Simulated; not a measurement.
Reactions of C3H5FS, SMILES `C=C(F)SC`.

Computed with an electronic-structure code on PBE0-D4/def2-TZVP structures; ΔE is electronic, products minus reactants. CCSD(T)/CBS adds triple-zeta CCSD(T) − MP2 to the extrapolated MP2 energy (def2 sets, frozen cores). This one scheme is used for every species. Functionals use def2-TZVPP. Each species was taken in one conformer, which may not be the lowest.

```tsv
reaction	CCSD(T)/CBS(def2) (eV)
`C=C(F)SC` + `C=CCCC` → `C=C(C)CCC` + `C=C(F)S`	?
`C=C(F)SC` + HCl → `C=C(F)Cl` + CH₃SH	0.34
`C=C(F)SC` + `CCl` → `C=C(F)CCl` + CH₃SH	-0.06
`C=C(F)SC` + `OB[SiH3]` → `COB[SiH3]` + `C=C(F)S`	0.54
```

(1) Fill in the missing values. (An estimate is asked.)

Largest T1 diagnostic: 0.014, for `OB[SiH3]`.

Results:

(1) The program gave: `C=C(F)SC` + `C=CCCC` → `C=C(C)CCC` + `C=C(F)S`: -0.08 eV.

Wall-clock times of runs on species here: PBE0-D4/def2-TZVP vibrational analysis (9 runs), 1.5 s to 6.2 min each. They ran on 2 to 4 threads of various Arm Neoverse and Intel Xeon processors (where recorded). Some shared hosts; development build.
